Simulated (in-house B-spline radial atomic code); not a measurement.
The outermost shell (largest non-relativistic mean radius) with and without relativity; Dirac values are averaged over j. Computed with an all-electron radial atomic-structure program (B-spline basis): non-relativistic Hartree-Fock and Dirac-Hartree-Fock, averages of the configuration (point nuclei without relativity, finite nuclei with it).

```
ion           configuration  outermost shell  radius non-relativistic (bohr)  radius Dirac (bohr)  radius change (%)  level non-relativistic (eV)  level Dirac (eV)  spin-orbit splitting (eV)
 B+                [He] 2s2               2s                          1.7982               1.7976          -0.031842                      -23.778           -23.785                          -
 O+            [He] 2s2 2p3               2p                          1.0965               1.0964          -0.011061                      -33.857           -33.849                   0.042834
Cu+               [Ar] 3d10               3d                         0.97763              0.98284            0.53254                      -22.045           -21.846                    0.36019
Ga+           [Ar] 3d10 4s2               4s                          2.3455               2.3104            -1.4967                      -18.723           -19.038                          -
Br+       [Ar] 3d10 4s2 4p4               4p                          1.9785               1.9704           -0.41072                      -22.447           -22.458                    0.59877
Ag+               [Kr] 4d10               4d                          1.3546               1.3671            0.92266                      -22.458           -22.038                    0.66192
Ho+           [Xe] 4f11 6s1               6s                          4.1422               3.8941            -5.9911                      -10.269           -10.934                          -
Bi+  [Xe] 4f14 5d10 6s2 6p2               6p                          2.9073               2.8111            -3.3081                      -14.879           -15.128                     2.3384
Ra+                [Rn] 7s1               7s                          4.9891               4.5165            -9.4733                       -8.565           -9.4937                          -
Pu+            [Rn] 5f6 7s1               7s                          4.6254               4.0062            -13.388                       -9.234           -10.737                          -
```

Time and hardware: 20 timed runs behind this took 0.02 to 2.1 s of wall time each (median 0.28 s), on one thread (processor not recorded).
